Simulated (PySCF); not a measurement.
C$_{7}$H$_{7}$, charge +1, singlet, geometry from GFN2-xTB (a state made from the parent by changing its charge); BLYP/STO-3G (PySCF).

The PySCF input:
```python
from pyscf import gto, scf, dft

mol = gto.M(
    atom='''
C     1.51137813   -0.14909536   -0.27578870
C     1.08751345   -0.12275180    0.99391285
C    -0.39684115    0.27035426    0.96309709
C    -1.20874322   -0.81598068    0.24234609
C    -0.78544150   -0.84249419   -1.02753972
C     0.23551374    0.19745139   -0.90168838
C    -0.33422105    1.35061802   -0.22463752
H     2.43262325   -0.45827011   -0.72585089
H     1.62071060   -0.41132264    1.88118016
H    -0.81607745    0.65286790    1.89116455
H    -1.90479232   -1.47565506    0.72728006
H    -1.00017235   -1.49461464   -1.84940781
H    -1.31926336    1.67993488   -0.54152157
H     0.33202123    2.17844977   -0.00105472
''',
    basis='sto-3g',
    charge=1,
    verbose=4,
    symmetry=True,
)

mf = dft.RKS(mol)
mf.xc = 'blyp'
mf.irrep_nelec = {"A'": 32, 'A"': 16}
mf.kernel()
mf.analyze()
```

Output, abridged:

```
PySCF version 2.14.0

[INPUT] verbose = 4
[INPUT] num. atoms = 14
[INPUT] num. electrons = 48
[INPUT] charge = 1
[INPUT] spin (= nelec alpha-beta = 2S) = 0
[INPUT] symmetry True subgroup None
[INPUT] Mole.unit = angstrom
[INPUT] Symbol           X                Y                Z      unit          X                Y                Z       unit  Magmom
[...]
nuclear repulsion = 280.735829149499
point group symmetry = Cs
symmetry origin: [ 4.30494642e-17 -2.31395028e-09  1.54263360e-09]
symmetry axis x: [ 0.09756082 -0.86215741  0.49715841]
symmetry axis y: [ 0.39489624 -0.42499897 -0.81451386]
symmetry axis z: [-0.91353098 -0.27579062 -0.29899947]
num. orbitals of irrep A' = 26
num. orbitals of irrep A" = 16
number of shells = 28
number of NR pGTOs = 126
number of NR cGTOs = 42
basis = sto-3g
ecp = {}

******** <class 'pyscf.dft.rks_symm.SymAdaptedRKS'> ********
method = SymAdaptedRKS
initial guess = minao
damping factor = 0
level_shift factor = 0
DIIS = <class 'pyscf.scf.diis.CDIIS'>
diis_start_cycle = 1
diis_space = 8
diis_damp = 0
SCF conv_tol = 1e-09
SCF conv_tol_grad = None
SCF max_cycles = 50
direct_scf = True
direct_scf_tol = 1e-13
XC library pyscf.dft.libxc version 7.1.2
    S. Lehtola, C. Steigemann, M. J. T. Oliveira, and M. A. L. Marques,  SoftwareX 7, 1–5 (2018)
XC functionals = blyp
    A. D. Becke,  Phys. Rev. A 38, 3098 (1988)
    C. Lee, W. Yang, and R. G. Parr,  Phys. Rev. B 37, 785 (1988)
    B. Miehlich, A. Savin, H. Stoll, and H. Preuss,  Chem. Phys. Lett. 157, 200 (1989)
radial grids:
    Treutler-Ahlrichs [JCP 102, 346 (1995); DOI:10.1063/1.469408] (M4) radial grids

becke partition: Becke, JCP 88, 2547 (1988); DOI:10.1063/1.454033
pruning grids: <function nwchem_prune>
grids dens level: 3
symmetrized grids: True
atomic radii adjust function: <function treutler_atomic_radii_adjust>
small_rho_cutoff = 0
Freeze 48 electrons in irreps ["A'", 'A"']
    0 free electrons in irreps
Set gradient conv threshold to 3.16228e-05
Initial guess from minao.
tot grids = 167488
init E= -268.50937990162
HOMO (A') = -0.0970717754920822  LUMO (A") = -0.233220805044577  gap/eV = -3.70480

WARN: A' HOMO -0.0970717754920822 > system LUMO -0.233220805044577

WARN: A" LUMO -0.233220805044577 < system HOMO -0.0970717754920822

cycle= 1 E= -266.629329801658  delta_E= 1.88  |g|= 0.566  |ddm|= 5.42
HOMO (A') = -0.261580402672791  LUMO (A") = -0.430770982567462  gap/eV = -4.60391

WARN: A' HOMO -0.261580402672791 > system LUMO -0.430770982567462

[...]

WARN: A' HOMO -0.2302159482474 > system LUMO -0.427771600353409

WARN: A" LUMO -0.427771600353409 < system HOMO -0.2302159482474

cycle= 12 E= -266.79910756274  delta_E= -1.19e-08  |g|= 5.16e-05  |ddm|= 0.000323
HOMO (A') = -0.230215395349969  LUMO (A") = -0.427771774236716  gap/eV = -5.37578

WARN: A' HOMO -0.230215395349969 > system LUMO -0.427771774236716

WARN: A" LUMO -0.427771774236716 < system HOMO -0.230215395349969

cycle= 13 E= -266.799107563905  delta_E= -1.16e-09  |g|= 1.12e-06  |ddm|= 0.000151
HOMO (A') = -0.230215384129792  LUMO (A") = -0.427771754371775  gap/eV = -5.37578

WARN: A' HOMO -0.230215384129792 > system LUMO -0.427771754371775

WARN: A" LUMO -0.427771754371775 < system HOMO -0.230215384129792

cycle= 14 E= -266.799107563905  delta_E= -4.55e-13  |g|= 9.13e-07  |ddm|= 2.31e-06
HOMO (A') = -0.230215187673386  LUMO (A") = -0.427771828460432  gap/eV = -5.37579

WARN: A' HOMO -0.230215187673386 > system LUMO -0.427771828460432

WARN: A" LUMO -0.427771828460432 < system HOMO -0.230215187673386

Extra cycle  E= -266.799107563822  delta_E= 8.37e-11  |g|= 1.36e-05  |ddm|= 4.4e-05
converged SCF energy = -266.799107563822
**** SCF Summaries ****
Total Energy =                        -266.799107563821622
Nuclear Repulsion Energy =             280.735829149498954
One-electron Energy =                 -904.584107945698634
Two-electron Energy =                  357.049171232378001
Two-electron Coulomb Energy =          397.044700386898285
DFT Exchange-Correlation Energy =      -39.995529154520284
HOMO-LUMO gap [eV] =                    -5.375790013270803
Wave-function symmetry = A'
occupancy for each irrep:     A'   A"
                              16    8
**** MO energy ****
[...]
 ** Mulliken pop on meta-lowdin orthogonal AOs  **
 ** Mulliken pop  **
 ** Mulliken atomic charges  **
charge of    0C =      0.11692
charge of    1C =      0.06660
charge of    2C =     -0.00413
charge of    3C =      0.06660
charge of    4C =      0.11692
charge of    5C =     -0.03981
charge of    6C =     -0.08482
charge of    7H =      0.12081
charge of    8H =      0.11132
charge of    9H =      0.09109
charge of   10H =      0.11132
charge of   11H =      0.12081
charge of   12H =      0.10318
charge of   13H =      0.10318

WARN: System has nonzero charge 1; the dipole moment is origin-dependent.
Location of origin: [0. 0. 0.]

Dipole moment(X, Y, Z, Debye):  0.29755, -1.65667,  0.61898
```
